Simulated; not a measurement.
Computed with an electronic-structure code on PBE0-D4/def2-TZVP structures; ΔE is electronic, products minus reactants. CCSD(T)/CBS adds triple-zeta CCSD(T) − MP2 to the extrapolated MP2 energy (def2 sets, frozen cores). This one scheme is used for every species. DFT in def2-TZVPP. HSE06 is defined as in plane-wave codes. One conformer a species, not always the lowest.

Reaction (ligand exchange at the Si–Cl bond): `O[SiH2][SiH2]Cl` + `C=N` → `C=N[SiH2][SiH2]O` + HCl

`O[SiH2][SiH2]Cl`:

Z-matrix (Å, degrees):
```
Si
Si 1 2.349
O 1 1.649 2 108.5
H 1 1.490 2 108.1 3 121.9
H 1 1.483 2 112.3 3 -117.8
Cl 2 2.078 1 104.0 3 -42.4
H 2 1.485 1 114.2 3 73.8
H 2 1.485 1 114.4 3 -159.7
H 3 0.960 1 116.5 2 44.0
```

`C=N`:

Z-matrix (Å, degrees):
```
C
N 1 1.261
H 1 1.096 2 124.9
H 1 1.092 2 118.8 3 -180.0
H 2 1.021 1 111.0 3 -0.0
```

`C=N[SiH2][SiH2]O`:

Z-matrix (Å, degrees):
```
Si
N 1 1.756
Si 1 2.349 2 99.3
H 1 1.496 2 112.6 3 -123.7
H 1 1.487 2 106.8 3 116.8
C 2 1.258 1 125.5 3 124.5
O 3 1.652 1 104.2 2 29.8
H 3 1.486 1 114.1 2 148.4
H 3 1.491 1 110.5 2 -90.0
H 6 1.101 2 124.0 1 3.1
H 6 1.096 2 120.4 1 -177.1
H 7 0.963 3 113.3 1 -18.5
```

HCl:

Z-matrix (Å, degrees):
```
Cl
H 1 1.279
```

Question: Is it downhill or uphill in electronic energy at CCSD(T)/CBS, and by how much? (An estimate is asked.)

Answer: the program gave: Uphill: ΔE = +59.9 kJ/mol.

Question: What do these levels give: r2SCAN-D4, HSE06-D4, ωB97M-V, PBE, PBE0, HF/def2-SVP? (Best estimate.)

Answer: The calculation gave: r2SCAN-D4 58.7, HSE06-D4 59.8, ωB97M-V 59.9, PBE 59.5, PBE0 62.0, HF/def2-SVP 65.3 kJ/mol.

Largest T1 diagnostic among the species: 0.013.

From BLYP to BHLYP (50 % exact exchange), in def2-TZVPP and without D4, ΔE moves by +3.1 kJ/mol. The D4 term adds −3.9 kJ/mol with B3LYP and −2.3 kJ/mol with PBE0; it sums over pairs of atoms, weighted by their polarisabilities, and B3LYP, whose exchange is more repulsive, gets the larger term.

B3LYP here is the variant with VWN-RPA as its local correlation; programs differ in this.

Wall times of runs on species here (2 to 12 atoms): CCSD(T)/def2-SVP single point (4 runs), 0.1 to 6 s each on 2 to 4 threads; r2SCAN-D4/def2-TZVPP single point (4 runs), 0.6 to 5.5 s each on 2 to 4 threads; HSE06-D4/def2-TZVPP single point, 3.4 s on 2 threads; wB97M-V/def2-TZVPP single point (4 runs), 0.8 to 13 s each on 2 to 4 threads; PBE0-D4/def2-TZVP relaxation (4 runs), 0.65 to 84 s each on 2 to 4 threads; PBE0-D4/def2-TZVP vibrational analysis (4 runs), 1.5 s to 3 min each on 2 to 4 threads. The processor was Arm Neoverse V1 (where recorded). Some hosts were shared, so the times are rough. The program was a development build.
